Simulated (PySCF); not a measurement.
Species: C5H7NOSi.
Atom-mapped SMILES: `[O:1]=[CH:2][NH:3][C:4]1=[CH:5][SiH2:6][CH:7]=[CH:8]1` (hydrogens: H9 on C2; H10 on N3; H11 on C5; H12, H13 on Si6; H14 on C7; H15 on C8)

The same species was optimised twice, with GFN2-xTB and with PBE0-D3(BJ)/def2-SVP (PySCF), and the same property calculations (PySCF, gas phase) were run on both structures.

```json
{"coordinate": "C4–C8 (Å)", "GFN2-xTB": "1.465", "PBE0-D3(BJ)/def2-SVP": "1.488", "change": "+0.023"}
{"coordinate": "C5–Si6 (Å)", "GFN2-xTB": "1.877", "PBE0-D3(BJ)/def2-SVP": "1.860", "change": "-0.017"}
{"coordinate": "C2–N3 (Å)", "GFN2-xTB": "1.355", "PBE0-D3(BJ)/def2-SVP": "1.369", "change": "+0.014"}
{"coordinate": "C4=C5 (Å)", "GFN2-xTB": "1.344", "PBE0-D3(BJ)/def2-SVP": "1.357", "change": "+0.013"}
{"coordinate": "Si6–C7 (Å)", "GFN2-xTB": "1.892", "PBE0-D3(BJ)/def2-SVP": "1.880", "change": "-0.012"}
{"coordinate": "C7=C8 (Å)", "GFN2-xTB": "1.334", "PBE0-D3(BJ)/def2-SVP": "1.345", "change": "+0.011"}
{"coordinate": "N3–C4 (Å)", "GFN2-xTB": "1.398", "PBE0-D3(BJ)/def2-SVP": "1.393", "change": "-0.005"}
{"coordinate": "O1=C2 (Å)", "GFN2-xTB": "1.203", "PBE0-D3(BJ)/def2-SVP": "1.204", "change": "+0.001"}
{"coordinate": "C5–Si6–C7 (°)", "GFN2-xTB": "89.2", "PBE0-D3(BJ)/def2-SVP": "93.0", "change": "+3.8"}
{"coordinate": "Si6–C7–C8 (°)", "GFN2-xTB": "109.3", "PBE0-D3(BJ)/def2-SVP": "106.4", "change": "-2.9"}
{"coordinate": "C4–C5–Si6 (°)", "GFN2-xTB": "109.2", "PBE0-D3(BJ)/def2-SVP": "106.6", "change": "-2.6"}
{"coordinate": "N3–C4–C8 (°)", "GFN2-xTB": "116.8", "PBE0-D3(BJ)/def2-SVP": "115.9", "change": "-0.9"}
{"coordinate": "C4–C8–C7 (°)", "GFN2-xTB": "116.1", "PBE0-D3(BJ)/def2-SVP": "117.0", "change": "+0.9"}
{"coordinate": "O1–C2–N3 (°)", "GFN2-xTB": "127.0", "PBE0-D3(BJ)/def2-SVP": "126.1", "change": "-0.9"}
{"coordinate": "C5–C4–C8 (°)", "GFN2-xTB": "116.3", "PBE0-D3(BJ)/def2-SVP": "117.0", "change": "+0.7"}
{"coordinate": "N3–C4–C5 (°)", "GFN2-xTB": "126.9", "PBE0-D3(BJ)/def2-SVP": "127.1", "change": "+0.2"}
{"coordinate": "O1–C2–N3–C4 (°)", "GFN2-xTB": "0", "PBE0-D3(BJ)/def2-SVP": "0", "change": "0"}
{"coordinate": "C2–N3–C4–C5 (°)", "GFN2-xTB": "0", "PBE0-D3(BJ)/def2-SVP": "1", "change": "+1"}
```

Rotational constants: A = 4103, B = 1094, C = 872.9 MHz (GFN2-xTB) against A = 4119, B = 1092, C = 872.1 MHz (PBE0-D3(BJ)/def2-SVP). Point groups within 0.08 Å: Cs and Cs.

On the GFN2-xTB structure: lowest singlet, TDDFT (eV) 4.07 [PBE0/def2-SVPD]; lowest triplet, Tamm–Dancoff (eV) 2.54 [PBE0/def2-SVPD]; isotropic polarisability (au) 95.2 [PBE0/def2-SVPD]; HOMO (eV) -6.54 [PBE0/def2-SVPD]; LUMO (eV) -1.65 [PBE0/def2-SVPD]; dipole (D) 3.76 [PBE0/def2-SVPD]; HOMO (eV) -6.48 [PBE0/pcSseg-1]; LUMO (eV) -1.59 [PBE0/pcSseg-1]; dipole (D) 3.71 [PBE0/pcSseg-1]; GIAO shielding of O1 (ppm) -130.6 [PBE0/pcSseg-1]; GIAO shielding of C2 (ppm) 26.7 [PBE0/pcSseg-1]; GIAO shielding of N3 (ppm) 97.8 [PBE0/pcSseg-1]; GIAO shielding of C4 (ppm) 33.0 [PBE0/pcSseg-1]; GIAO shielding of C5 (ppm) 79.9 [PBE0/pcSseg-1]; GIAO shielding of Si6 (ppm) 387.8 [PBE0/pcSseg-1]; GIAO shielding of C7 (ppm) 47.1 [PBE0/pcSseg-1]; GIAO shielding of C8 (ppm) 33.8 [PBE0/pcSseg-1].

Question: What do these properties become on the PBE0-D3(BJ)/def2-SVP structure?

Answer: 
```
                                    property           level  on GFN2-xTB  on PBE0-D3(BJ)/def2-SVP  change
                  lowest singlet, TDDFT (eV)  PBE0/def2-SVPD         4.07                     4.09   +0.02
           lowest triplet, Tamm–Dancoff (eV)  PBE0/def2-SVPD         2.54                     2.58   +0.04
               isotropic polarisability (au)  PBE0/def2-SVPD         95.2                     96.9    +1.7
                                   HOMO (eV)  PBE0/def2-SVPD        -6.54                    -6.62   -0.08
                                   LUMO (eV)  PBE0/def2-SVPD        -1.65                    -1.72   -0.07
                                  dipole (D)  PBE0/def2-SVPD         3.76                     3.94   +0.18
energy, GFN2-xTB geometry as zero (kcal/mol)  PBE0/def2-SVPD          0.0                     -2.2    -2.2
                                   HOMO (eV)   PBE0/pcSseg-1        -6.48                    -6.56   -0.08
                                   LUMO (eV)   PBE0/pcSseg-1        -1.59                    -1.66   -0.07
                                  dipole (D)   PBE0/pcSseg-1         3.71                     3.90   +0.19
energy, GFN2-xTB geometry as zero (kcal/mol)   PBE0/pcSseg-1          0.0                     -1.7    -1.7
                  GIAO shielding of O1 (ppm)   PBE0/pcSseg-1       -130.6                   -139.6    -9.0
                  GIAO shielding of C2 (ppm)   PBE0/pcSseg-1         26.7                     25.0    -1.7
                  GIAO shielding of N3 (ppm)   PBE0/pcSseg-1         97.8                     94.1    -3.7
                  GIAO shielding of C4 (ppm)   PBE0/pcSseg-1         33.0                     30.8    -2.2
                  GIAO shielding of C5 (ppm)   PBE0/pcSseg-1         79.9                     80.9    +1.0
                 GIAO shielding of Si6 (ppm)   PBE0/pcSseg-1        387.8                    385.5    -2.3
                  GIAO shielding of C7 (ppm)   PBE0/pcSseg-1         47.1                     45.2    -1.9
                  GIAO shielding of C8 (ppm)   PBE0/pcSseg-1         33.8                     29.3    -4.5
```

The heavy atoms differ by 0.027 Å rms after alignment. Among bonds between heavy atoms C4–C8 changes most (+0.023 Å). Changes are differences of the printed values. Neither structure is proved a minimum here.

Conformer computed: `[O:1]=[CH:2][NH:3][C:4]1=[CH:5][SiH2:6][CH:7]=[CH:8]1`: O1–C2–N3–C4 0°, C2–N3–C4–C5 1°.

Wall time of the runs with 15 atoms in the input: PBE0/pcSseg-1 NMR shielding (2 runs), 53 to 86 s each; TDDFT PBE0/def2-SVPD (2 runs), 90 s to 3.7 min each; PBE0-D3(BJ)/def2-SVP geometry optimisation, 3.2 min. They ran on one thread of AMD EPYC or Arm Neoverse N1. This isn't a like-for-like benchmark. The hosts were shared with other jobs.
